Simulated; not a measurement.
Consider the cleavage of the Si–Ga bond: `[CH3][GaH][SiH2]S` + `BNC` → `BN(C)[SiH2]S` + `[CH3][GaH2]`.

Computed with an electronic-structure code on PBE0-D4/def2-TZVP structures; ΔE is electronic, products minus reactants. CBS: MP2 limit from def2 TZ/QZ plus the TZ coupled-cluster correction, frozen cores. DFT in def2-TZVPP. B3LYP here is the variant with VWN-RPA as its local correlation; programs differ in this. For Ga outer-core shells are correlated without core-valence functions, which leaves a few kJ/mol of doubt a bond. Scalar relativity is left out up to krypton. One conformer a species, not always the lowest. Close contacts that the SMILES don't draw, and that count in the energies: S···Ga 2.84 Å in `[CH3][GaH][SiH2]S`.

(1) Is it downhill or uphill in electronic energy at CCSD(T)/CBS, and by how much? (Best estimate.)

(2) What do these levels give: PBE-D4, B3LYP-D4, ωB97X-V, ωB97M-V, B2PLYP, r2SCAN, PBE0, B3LYP, HF/def2-TZVPP, CCSD/def2-TZVPP, HF/def2-QZVPP, HF/CBS(def2)? (Estimate.)

Largest T1 diagnostic among the species: 0.013.

## Answers

(1) The calculation gave: Downhill: ΔE = -20.6 kJ/mol.

(2) The program gave: PBE-D4 3.1, B3LYP-D4 -18.4, ωB97X-V -25.5, ωB97M-V -24.5, B2PLYP -21.9, r2SCAN -10.1, PBE0 -5.1, B3LYP -15.8, HF/def2-TZVPP -46.0, CCSD/def2-TZVPP -25.8, HF/def2-QZVPP -48.6, HF/CBS(def2) -49.0 kJ/mol.

In def2-TZVPP, CCSD(T) changes the Hartree–Fock value by +24.0 kJ/mol (the triples alone add +3.7 kJ/mol) and MP2 changes it by +18.4 kJ/mol. From PBE to PBE0 (25 % exact exchange), in def2-TZVPP and without D4, ΔE moves by −9.9 kJ/mol.

Wall times of runs on species here (7 to 13 atoms): PBE-D4/def2-TZVPP single point (4 runs), 0.9 to 3.6 s each; B97M-V/def2-TZVPP single point (2 runs), 2.5 to 6.5 s each; MP2/def2-QZVPP single point (4 runs), 4.6 to 45 s each; CCSD(T)/def2-TZVPP single point (4 runs), 10 s to 4.6 min each. They ran on 2 to 4 threads of Arm Neoverse V1 or Arm Neoverse V2 (where recorded). Some hosts were shared, so the times are rough. The program was a development build.
